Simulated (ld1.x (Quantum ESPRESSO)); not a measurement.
**Pseudopotential generation for Ra (Z = 88): PAW, LDA (PZ), scalar-relativistic.**

Input for ld1.x (Quantum ESPRESSO) 7.5:

```
&input
   title='Ra', zed=88., rel=1, dft='PZ', iswitch=3,
   config='[Rn] 6d0 7s0 7p0',
   nld=3, rlderiv=4.95, eminld=-4.0, emaxld=5.0, deld=0.02
 /
 &inputp
   pseudotype=3, lpaw=.true., tm=.true., lloc=-1, rcloc=2.90,
   nlcc=.true., new_core_ps=.true.,
   which_augfun='PSQ', rmatch_augfun_nc=.true.,
   file_pseudopw='Ra.UPF', file_wfcaegen='ae.wfc', file_wfcncgen='nc.wfc', file_beta='beta', file_chi='chi', file_wfcusgen='us.wfc'
 /
6
7S  1  0   0.00   0.00  3.05  3.20  0.0
7S  1  0   0.00   0.10  3.05  3.20  0.0
6P  2  1   6.00   0.00  2.60  3.50  0.0
7P  3  1   0.00   0.00  2.60  3.50  0.0
6D  3  2   0.00   0.00  3.55  4.55  0.0
6D  3  2   0.00  -0.50  3.55  4.55  0.0
 &test
   configts(1)='6p6 6d0 7s0 7p0'
 /
```

Command:

```bash
ld1.x < Ra.in > Ra.out
```

Output (shortened: banner, matrices, multipoles, cross overlaps and the repeated all-electron block are left out):

```
[... start of the log left out ...]
     s(6D/6D) =  1.000000  <r> =   3.1449  <r2> =   11.2362  r(max) =   2.6782
     s(7S/7S) =  1.000000  <r> =   3.8651  <r2> =   16.6209  r(max) =   3.5703
     s(7P/7P) =  1.000000  <r> =   4.8988  <r2> =   26.8145  r(max) =   4.4712

     ------------------------ End of All-electron run ------------------------

     --------------------- Generating PAW atomic setup --------------------

      Generating local potential from pseudized AE potential:
      Matching radius rcloc =   2.9000

      Local pseudo, rcloc= 2.923 Estimated cut-off energy=     2.72 Ry

      Computing core charge for nlcc:

       r > 1.49 : true rho core
      Core charge pseudized with two Bessel functions
      Integrated core pseudo-charge :  19.09
      Wfc-us  7S rcutus= 3.231  Estimated cut-off energy=    11.55 Ry
      Wfc-us  7S rcutus= 3.231  Estimated cut-off energy=     5.30 Ry
      Wfc-us  6P rcutus= 3.482  Estimated cut-off energy=     7.22 Ry
      Wfc-us  7P rcutus= 3.482  Estimated cut-off energy=    13.61 Ry
      Wfc-us  6D rcutus= 4.584  Estimated cut-off energy=     5.73 Ry
      Wfc-us  6D rcutus= 4.584  Estimated cut-off energy=     9.55 Ry

     Required augmentation: PSQ   radius:    4.550000

     Q pseudized with Bessel functions
     Expected ecutrho=      51.8466 due to l1=  1   l2=  2

 %%%%%%%%%%%%%%%%%%%%%%%%%%%%%%%%%%%%%%%%%%%%%%%%%%%%%%%%%%%%%%%%%%%%%%%%%%%%%%
     Error in routine new_paw_hamiltonian (1):
     negative rho
 %%%%%%%%%%%%%%%%%%%%%%%%%%%%%%%%%%%%%%%%%%%%%%%%%%%%%%%%%%%%%%%%%%%%%%%%%%%%%%

     stopping ...
```

The run stopped because the spherical valence density built from the smooth waves and the augmentation charge turned negative at some radius.

The run took about 0.24 s on one core of a shared server CPU.
